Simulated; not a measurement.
Reaction (cleavage of the Ge–B bond): `[BH2][GeH]([CH3])[F]` + `N=C=O` → `[CH3][GeH]([F])[N]=C=O` + BH₃

Computed with an electronic-structure code on PBE0-D4/def2-TZVP structures; ΔE is electronic, products minus reactants. CCSD(T)/CBS is the MP2 limit (def2-TZVPP, def2-QZVPP) plus CCSD(T) − MP2 in def2-TZVPP, frozen cores. This one scheme is used for every species. Functionals use def2-TZVPP. B3LYP here is the variant with VWN-RPA as its local correlation; programs differ in this. For Ge outer-core shells are correlated without core-valence functions, which leaves a few kJ/mol of doubt a bond. Scalar relativity is left out up to krypton. One conformer a species, not always the lowest.

CCSD(T)/CBS gives -0.71 eV.

(1) Another level gave -0.65 eV. Which?
A. CCSD(T)/def2-TZVPP
B. r2SCAN/def2-TZVPP
C. B3LYP-D4/def2-TZVPP
D. PBE-D4/def2-TZVPP

Largest T1 diagnostic among the species: 0.018.

Answers

(1) B. r2SCAN -0.65, CCSD(T)/def2-TZVPP -0.76, PBE-D4 -0.53, B3LYP-D4 -0.70 eV.

The D4 term adds −0.03 eV with B3LYP and −0.02 eV with PBE0; it sums over pairs of atoms, weighted by their polarisabilities, and B3LYP, whose exchange is more repulsive, gets the larger term. In def2-TZVPP, CCSD(T) changes the Hartree–Fock value by +0.21 eV (the triples alone add +0.01 eV) and MP2 changes it by +0.13 eV.

CCSD(T)/CBS has its own doubt, a few kJ/mol and more with outer-core shells, so smaller differences from it don't rank the levels.

Wall times of runs on species here (4 to 10 atoms): PBE-D4/def2-TZVPP single point (4 runs), 0.65 to 2.5 s each; B3LYP-D4/def2-TZVPP single point (4 runs), 0.55 to 5.5 s each; PBE0-D4/def2-TZVP relaxation (4 runs), 2 s to 2.7 min each; CCSD(T)/def2-TZVPP single point (4 runs), 0.85 s to 6.2 min each. They ran on 2 to 4 threads of Arm Neoverse V1 or Arm Neoverse V2 (where recorded). Some hosts were shared, so the times are rough. The program was a development build.
